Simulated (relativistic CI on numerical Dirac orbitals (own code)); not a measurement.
**One change at a time: Rf65+**

Base calculation: Dirac-Coulomb-Breit CI, KLI orbitals optimised for each configuration, model QED, unscaled Slater integrals.

Configuration list (outside the closed core [Ar] 3d10): 4s²4p⁶4d³, 4s²4p⁶4d²4f, 4s²4p⁵4d⁴, 4s²4p⁵4d³4f, 4s4p⁶4d⁴, 4s4p⁶4d³4f, 4s²4p⁶4d4f5s, 4s²4p⁶4d²5s, 4s²4p⁶4d²5p, 4s²4p⁵4d³5s, 4s²4p⁶4d²5f, 4p⁶4d⁴4f, 4s²4p⁶4d5s5p, 4s4p⁶4d²4f5s, 4s²4p⁶4d²6s, 4s²4p⁶4d²6p, 4s²4p⁶4d²6f, 4s²4p⁶4d²7p, 4s²4p⁶4d4f², 4s²4p⁶4f³, 4s²4p⁵4d4f³, 4s4p⁶4d4f³, 4s²4p⁶4f²5s, 4p⁶4d⁵, 4p⁵4d⁶, 4p⁵4d⁵4f, 4s²4p⁶4d5s², 4s²4p⁶4f5s², 4s²4p⁵4d4f5s², 4s4p⁶4d4f5s². Double excitations out of closed p, d and f shells are left out; levels of such configurations are missing from the list, as are those of other unlisted configurations, and high levels can miss mixing partners. These lack a partner that the ground configuration has and come out too high: 4s²4p⁶4d²5p, 4s²4p⁵4d³5s, 4s²4p⁶4d²5f, 4s²4p⁶4d²6s, 4s²4p⁶4d²6p.

The lowest level and the first level of each name with at least 55 % of one term (blank where a level has no safe partner in the second run):

| Level | Base (eV) | Shift (eV) |
| --- | --- | --- |
| 4s²4p⁶4d³ ²D3/2 | 0.000 | 0.000 |
| 4s²4p⁶4d³ ⁴F5/2 | 104.172 | +0.028 |
| 4s²4p⁶4d³ ⁴F7/2 | 214.081 | +0.048 |
| 4s²4p⁶4d³ ²H11/2 | 223.746 | +0.262 |
| 4s²4p⁶4d³ ²F7/2 | 229.317 | +0.403 |
| 4s²4p⁶4d²4f ⁴I°9/2 | 429.782 | -4.004 |
| 4s²4p⁵4d⁴ ²K°15/2 | 500.345 | -4.484 |

At this charge energies of transitions that change n are usually good to better than 1 %, and those within a shell (Δn = 0) to a few per cent.

(1) One thing was changed in a second run, which moved the levels as shown. Which?
A. Breit term removed
B. configuration mixing switched off
C. QED terms removed

Answers

(1) B. Configuration mixing switched off. Without mixing, levels that were pushed by configurations of the same parity and J return to their single-configuration places.

LS names give the leading component of a level, which can be under half, so a name can repeat, a term be missing and a line seem to break the LS rules.

Time and hardware: of two timed runs behind this, the shorter took 12 s of wall time and the longer 13 s, on one thread of Arm Neoverse V2. The hosts were shared with other jobs, which can slow a run.
